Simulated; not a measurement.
The actinium ion Ac+, configuration [Xe] 4f14 5d10 6s1 6p6 7s2 6d1 (not the ground configuration). Method: Dirac Kohn-Sham, BLYP, spin-unpolarised, spherical densities, finite nucleus; open shells are shared between the two j in proportion to 2j + 1; Fermi nuclear charge, rms radius 5.6697 fm; computed with a radial shooting solver on a logarithmic mesh with Libxc functionals.

X-ray form factor f0, the Fourier transform of the density (f0(0) = 88):

| sin(theta)/lambda (1/angstrom) | f0 (electrons) |
|---|---|
| 0.05 | 86.423 |
| 0.1 | 82.663 |
| 0.15 | 78.304 |
| 0.2 | 74.084 |
| 0.25 | 70.106 |
| 0.3 | 66.361 |
| 0.4 | 59.592 |
| 0.5 | 53.713 |
| 0.6 | 48.570 |
| 0.8 | 40.202 |
| 1 | 33.897 |
| 1.25 | 27.802 |
| 1.5 | 23.023 |
| 2 | 16.899 |

Time and hardware: the run behind this took 0.18 s of wall time on one thread (processor not recorded).
